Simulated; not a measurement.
Born–Oppenheimer molecular dynamics of CH₇AlFNS (12 atoms, charge 0, multiplicity 1). It starts from a rough guess of a transition structure, not a stationary point.

Theory: UKS B3LYP-D4/6-31G.

- ensemble: NVE (velocity Verlet)
- time step: 0.5 fs
- steps asked: 150
- starting velocities drawn for: 300 K
- seed: 393422

Frames 0.5 fs apart, positions in Å, forces in eV/Å.

Velocities at 35.0 fs (Å/ps):

```
Al 5.79 5.97 -8.28
S -2.71 -1.08 -3.27
C 6.64 10.63 4.66
F 5.25 -10.19 5.25
H -77.01 7.11 14.54
N -8.11 -4.39 8.97
H -26.99 -13.26 2.88
H -2.12 -33.53 14.31
H -14.42 23.53 12.42
H 0.57 17.05 5.23
H 14.82 -3.41 8.30
H -28.69 3.49 -11.07
```

```xyz
12
Properties=species:S:1:pos:R:3:forces:R:3 time_fs=35.0 energy_less_start_eV=-0.794 T=915
Al -0.246 0.228 -0.302 -2.78 -0.42 0.08
S 1.692 0.375 -1.323 1.42 1.02 -1.63
C -1.171 -1.585 -0.332 -0.63 1.55 1.66
F -1.321 1.610 -0.496 0.30 -0.24 -0.11
H 1.472 0.425 1.437 -3.39 1.76 0.28
N 0.358 0.789 1.478 3.37 0.17 2.49
H 1.619 1.496 -2.228 -0.06 -1.02 0.95
H -0.556 -2.199 -0.943 0.30 -1.03 -0.68
H -1.346 -2.053 0.692 0.23 0.49 -1.25
H -2.162 -1.364 -0.797 0.55 -0.47 0.17
H 0.298 1.875 1.534 0.46 -2.26 -0.25
H -0.016 0.417 2.409 0.21 0.45 -1.71
12
Properties=species:S:1:pos:R:3:forces:R:3 time_fs=35.5 energy_less_start_eV=-0.979 T=1056
Al -0.243 0.231 -0.306 -2.75 -0.54 0.16
S 1.690 0.374 -1.324 1.46 0.95 -1.58
C -1.168 -1.579 -0.330 -0.53 1.32 1.47
F -1.318 1.605 -0.493 0.22 -0.13 -0.14
H 1.430 0.431 1.444 -2.75 1.54 0.29
N 0.354 0.787 1.482 2.94 0.40 2.24
H 1.606 1.488 -2.226 -0.04 -0.92 0.87
H -0.557 -2.217 -0.936 0.09 -0.78 -0.47
H -1.353 -2.041 0.697 0.26 0.49 -1.24
H -2.161 -1.356 -0.794 0.61 -0.49 0.16
H 0.306 1.871 1.538 0.37 -2.20 -0.25
H -0.030 0.419 2.401 0.13 0.36 -1.49
12
Properties=species:S:1:pos:R:3:forces:R:3 time_fs=36.0 energy_less_start_eV=-1.168 T=1200
Al -0.241 0.234 -0.310 -2.72 -0.66 0.23
S 1.689 0.374 -1.326 1.49 0.83 -1.48
C -1.164 -1.573 -0.327 -0.36 1.04 1.18
F -1.316 1.600 -0.490 0.13 -0.01 -0.18
H 1.380 0.440 1.452 -1.70 1.15 0.28
N 0.351 0.785 1.488 2.18 0.68 1.89
H 1.592 1.478 -2.221 -0.02 -0.77 0.75
H -0.557 -2.236 -0.931 -0.15 -0.47 -0.23
H -1.359 -2.027 0.699 0.27 0.46 -1.16
H -2.158 -1.349 -0.791 0.63 -0.49 0.14
H 0.315 1.861 1.541 0.26 -1.99 -0.25
H -0.044 0.422 2.390 -0.02 0.23 -1.17
12
Properties=species:S:1:pos:R:3:forces:R:3 time_fs=36.5 energy_less_start_eV=-1.300 T=1297
Al -0.238 0.237 -0.314 -2.66 -0.79 0.30
S 1.688 0.374 -1.328 1.52 0.67 -1.34
C -1.161 -1.567 -0.324 -0.13 0.75 0.84
F -1.313 1.595 -0.488 0.04 0.12 -0.21
H 1.327 0.452 1.461 -0.08 0.54 0.25
N 0.348 0.783 1.493 0.92 1.06 1.45
H 1.579 1.466 -2.215 -0.01 -0.58 0.58
H -0.558 -2.257 -0.927 -0.38 -0.13 0.01
H -1.365 -2.013 0.698 0.28 0.40 -1.00
H -2.154 -1.344 -0.788 0.60 -0.48 0.09
H 0.324 1.847 1.543 0.13 -1.61 -0.24
H -0.058 0.426 2.376 -0.22 0.06 -0.74
12
Properties=species:S:1:pos:R:3:forces:R:3 time_fs=37.0 energy_less_start_eV=-1.305 T=1299
Al -0.236 0.239 -0.318 -2.58 -0.93 0.37
S 1.687 0.373 -1.330 1.56 0.47 -1.16
C -1.158 -1.561 -0.321 0.13 0.46 0.46
F -1.310 1.590 -0.485 -0.06 0.25 -0.24
H 1.274 0.466 1.471 2.24 -0.35 0.20
N 0.346 0.781 1.499 -0.99 1.57 0.95
H 1.565 1.453 -2.207 -0.01 -0.34 0.38
H -0.560 -2.279 -0.922 -0.58 0.22 0.24
H -1.370 -1.997 0.694 0.26 0.31 -0.77
H -2.149 -1.339 -0.784 0.52 -0.46 0.03
H 0.334 1.829 1.545 -0.01 -1.05 -0.22
H -0.072 0.430 2.360 -0.48 -0.15 -0.24
12
Properties=species:S:1:pos:R:3:forces:R:3 time_fs=37.5 energy_less_start_eV=-1.155 T=1185
Al -0.234 0.242 -0.322 -2.49 -1.07 0.44
S 1.686 0.373 -1.332 1.60 0.22 -0.95
C -1.155 -1.555 -0.317 0.38 0.21 0.08
F -1.308 1.585 -0.483 -0.16 0.38 -0.27
H 1.226 0.478 1.481 5.09 -1.45 0.14
N 0.343 0.779 1.504 -3.42 2.13 0.41
H 1.551 1.439 -2.198 -0.01 -0.06 0.15
H -0.563 -2.300 -0.917 -0.74 0.53 0.43
H -1.374 -1.981 0.689 0.24 0.20 -0.48
H -2.142 -1.336 -0.780 0.42 -0.42 -0.05
H 0.344 1.808 1.547 -0.15 -0.31 -0.19
H -0.088 0.433 2.344 -0.76 -0.36 0.28
12
Properties=species:S:1:pos:R:3:forces:R:3 time_fs=38.0 energy_less_start_eV=-0.914 T=1007
Al -0.233 0.245 -0.326 -2.37 -1.22 0.52
S 1.686 0.373 -1.334 1.65 -0.05 -0.71
C -1.152 -1.549 -0.314 0.62 0.01 -0.30
F -1.305 1.579 -0.480 -0.26 0.52 -0.30
H 1.190 0.487 1.491 7.71 -2.51 0.12
N 0.339 0.778 1.510 -5.65 2.48 -0.14
H 1.537 1.424 -2.189 -0.03 0.24 -0.11
H -0.568 -2.319 -0.910 -0.84 0.81 0.57
H -1.378 -1.964 0.683 0.19 0.07 -0.13
H -2.135 -1.333 -0.776 0.28 -0.37 -0.15
H 0.353 1.786 1.548 -0.27 0.58 -0.15
H -0.105 0.436 2.328 -1.04 -0.57 0.77
12
Properties=species:S:1:pos:R:3:forces:R:3 time_fs=38.5 energy_less_start_eV=-0.745 T=882
Al -0.232 0.247 -0.330 -2.23 -1.37 0.60
S 1.685 0.373 -1.337 1.70 -0.33 -0.46
C -1.149 -1.543 -0.311 0.84 -0.15 -0.66
F -1.302 1.575 -0.478 -0.37 0.67 -0.32
H 1.173 0.490 1.502 8.88 -3.07 0.17
N 0.335 0.777 1.516 -6.54 2.22 -0.67
H 1.523 1.411 -2.180 -0.05 0.56 -0.38
H -0.575 -2.337 -0.903 -0.88 1.03 0.67
H -1.381 -1.947 0.676 0.14 -0.07 0.25
H -2.127 -1.332 -0.773 0.12 -0.31 -0.24
H 0.362 1.766 1.549 -0.35 1.54 -0.10
H -0.125 0.437 2.314 -1.25 -0.72 1.16
12
Properties=species:S:1:pos:R:3:forces:R:3 time_fs=39.0 energy_less_start_eV=-0.766 T=895
Al -0.230 0.250 -0.334 -2.07 -1.51 0.69
S 1.685 0.372 -1.339 1.76 -0.60 -0.23
C -1.145 -1.536 -0.308 1.01 -0.26 -0.98
F -1.300 1.570 -0.475 -0.49 0.81 -0.35
H 1.177 0.486 1.513 7.89 -2.88 0.28
N 0.329 0.777 1.522 -5.44 1.20 -1.09
H 1.510 1.399 -2.172 -0.08 0.86 -0.63
H -0.584 -2.352 -0.893 -0.87 1.19 0.72
H -1.384 -1.930 0.670 0.08 -0.19 0.62
H -2.118 -1.331 -0.770 -0.05 -0.25 -0.34
H 0.370 1.750 1.549 -0.39 2.43 -0.04
H -0.147 0.437 2.304 -1.34 -0.80 1.37
12
Properties=species:S:1:pos:R:3:forces:R:3 time_fs=39.5 energy_less_start_eV=-0.924 T=1010
Al -0.229 0.252 -0.338 -1.90 -1.65 0.78
S 1.684 0.372 -1.341 1.82 -0.83 -0.04
C -1.142 -1.530 -0.305 1.13 -0.34 -1.22
F -1.297 1.565 -0.473 -0.60 0.96 -0.38
H 1.199 0.475 1.525 5.31 -2.11 0.39
N 0.323 0.777 1.528 -2.97 -0.23 -1.32
H 1.495 1.388 -2.166 -0.11 1.12 -0.86
H -0.595 -2.364 -0.882 -0.81 1.28 0.72
H -1.387 -1.914 0.665 0.02 -0.30 0.96
H -2.110 -1.331 -0.768 -0.20 -0.18 -0.42
H 0.377 1.739 1.550 -0.39 3.05 0.02
H -0.174 0.434 2.296 -1.29 -0.78 1.38
12
Properties=species:S:1:pos:R:3:forces:R:3 time_fs=40.0 energy_less_start_eV=-1.080 T=1128
Al -0.229 0.254 -0.342 -1.72 -1.79 0.88
S 1.684 0.371 -1.343 1.87 -0.99 0.09
C -1.138 -1.524 -0.302 1.17 -0.39 -1.36
F -1.295 1.560 -0.471 -0.72 1.11 -0.40
H 1.235 0.459 1.538 2.38 -1.16 0.46
N 0.316 0.777 1.533 -0.33 -1.48 -1.31
H 1.481 1.381 -2.161 -0.14 1.31 -1.02
H -0.608 -2.373 -0.870 -0.71 1.31 0.68
H -1.390 -1.898 0.663 -0.03 -0.37 1.21
H -2.102 -1.331 -0.767 -0.34 -0.12 -0.49
H 0.383 1.736 1.550 -0.36 3.21 0.07
H -0.203 0.430 2.291 -1.06 -0.65 1.18
12
Properties=species:S:1:pos:R:3:forces:R:3 time_fs=40.5 energy_less_start_eV=-1.155 T=1187
Al -0.228 0.256 -0.345 -1.53 -1.91 0.99
S 1.684 0.371 -1.346 1.90 -1.05 0.14
C -1.134 -1.518 -0.300 1.10 -0.42 -1.38
F -1.292 1.556 -0.469 -0.84 1.26 -0.43
H 1.276 0.440 1.551 -0.08 -0.33 0.49
N 0.309 0.776 1.538 1.69 -2.20 -1.10
H 1.466 1.376 -2.159 -0.15 1.40 -1.10
H -0.623 -2.379 -0.856 -0.56 1.26 0.60
H -1.393 -1.884 0.664 -0.06 -0.38 1.35
H -2.094 -1.332 -0.768 -0.44 -0.06 -0.53
H 0.388 1.740 1.551 -0.34 2.87 0.13
H -0.234 0.424 2.290 -0.69 -0.43 0.83
```

Of the whole run (75 fs, mean temperature of the second half 911 K): The conserved energy stayed within 1.2 meV per atom of its start (net change -0.013 meV per atom), so the integration is sound. The system heated up, since it started high on the potential surface and ran downhill. A run of 0.075 ps of so small a system gives no equilibrium averages. The orbitals stay closed-shell, which can raise the energy where a bond breaks towards radicals; this wasn't checked here. Limits of this set-up: no polarisation functions.

The run took 16 min on 1 thread of Arm Neoverse V1, on a shared host, peak memory 0.23 GiB.
